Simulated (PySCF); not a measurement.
Ligands exchanged one at a time, Al CH3-OH. All species are isolated molecules in the gas phase. One relaxed conformer stands for each flexible species; it need not be the lowest. Strings in code marks are SMILES.

Computed with r2SCAN-D4/def2-TZVP run with PySCF 2.14.0. All candidates: neutral, multiplicity 1. Excitations are Tamm–Dancoff values on a coarser integration grid. The basis has no diffuse functions, so Rydberg states are missing or too high.

* **HOMO**: -6.54 eV
* **LUMO**: -0.76 eV
* **S1 excitation (TDA)**: 5.75 eV

Question: Identify which member has these values.
A. `[CH3][Al]([OH])[OH]` (O–Al–O–H torsion -1°, O–Al–O–H torsion 1°)
B. `[CH3][Al]([CH3])[OH]` (C–Al–O–H torsion 2°)
C. `[OH][Al]([OH])[OH]`
D. `[CH3][Al]([CH3])[CH3]`

Answer: D, `[CH3][Al]([CH3])[CH3]`. The others give `[CH3][Al]([CH3])[OH]` (C–Al–O–H torsion 2°): -6.62 eV, -0.33 eV, 6.29 eV; `[OH][Al]([OH])[OH]`: -7.68 eV, -0.77 eV, 6.86 eV; `[CH3][Al]([OH])[OH]` (O–Al–O–H torsion -1°, O–Al–O–H torsion 1°): -7.52 eV, -0.39 eV, 7.09 eV
